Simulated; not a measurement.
Reactions of `F[BH][GeH2][SH]`.

Calculated with an electronic-structure code (gas phase, PBE0-D4/def2-TZVP geometries, no zero-point term in ΔE). CCSD(T)/CBS is the MP2 limit (def2-TZVPP, def2-QZVPP) plus CCSD(T) − MP2 in def2-TZVPP, frozen cores. This one scheme is used for every species. Double bonds are as drawn, so ΔE can hold a change between cis and trans. Functionals use def2-TZVPP. B3LYP here is the variant with VWN-RPA as its local correlation; programs differ in this. For Ge outer-core shells are correlated without core-valence functions, which leaves a few kJ/mol of doubt a bond. Scalar relativity is left out up to krypton. One conformer a species, not always the lowest.

```csv
reaction,ωB97X-V (kcal/mol),PBE0-D4 (kcal/mol),PBE-D4 (kcal/mol),B3LYP-D4 (kcal/mol)
`F[BH][GeH2][SH]` + H–F → `F[BH][GeH2][F]` + H₂S,-3.4,0.5,0.1,-2.3
`F[BH][GeH2][SH]` + `O[SiH3]` → `FBO[SiH3]` + `[SH][GeH3]`,-40.3,-38.8,-37.0,-40.5
`F[BH][GeH2][SH]` → `[GeH2]` + `FBS`,28.9,29.7,27.8,24.3
`F[BH][GeH2][SH]` + `C[Si](C)(C)O` → `C[Si](C)(C)OBF` + `[SH][GeH3]`,-42.1,-40.6,-38.9,-42.4
`F[BH][GeH2][SH]` + H–F → `[F][GeH2][SH]` + `BF`,-20.4,-16.3,-15.7,-19.4
`F[BH][GeH2][SH]` + `C=C(C)C` → `CC(C)=CBF` + `[SH][GeH3]`,-11.6,-11.5,-10.7,-11.6
`F[BH][GeH2][SH]` + `N=CO` → `O/C=N/BF` + `[SH][GeH3]`,-25.9,-26.1,-25.5,-27.2
`F[BH][GeH2][SH]` + H₂S → `[SH][GeH2][SH]` + `BF`,-14.7,-14.3,-13.2,-14.9
`F[BH][GeH2][SH]` + `N/C=N/[SiH2]N` → `N[SiH2][GeH2][SH]` + `N/C=N/BF`,-15.6,-17.6,-17.4,-16.5
`F[BH][GeH2][SH]` + `COBCl` → `C[O][GeH2][SH]` + `FBBCl`,28.4,30.4,30.6,29.7
```

**Question.** Give the CCSD(T)/CBS values in the same order. (An estimate is asked.)

**Answer.** Computed: 0.0, -39.6, 28.2, -41.3, -17.2, -10.6, -24.5, -14.6, -14.7, 29.4 kcal/mol.

Largest T1 diagnostic: 0.015, for `O/C=N/BF`.

Wall-clock times of runs on species here (2 to 17 atoms): PBE-D4/def2-TZVPP single point (24 runs), 0.2 to 8 s each on 2 to 4 threads, plus one NVIDIA H100 GPU for one of the runs; PBE0-D4/def2-TZVP vibrational analysis (20 runs), 1.2 s to 2.6 min each on 2 to 4 threads, plus one NVIDIA H100 GPU for one of the runs. They ran on various AMD EPYC, Arm Neoverse and Intel Xeon processors (where recorded). Some hosts and some GPUs were shared with other jobs. The program was a development build.
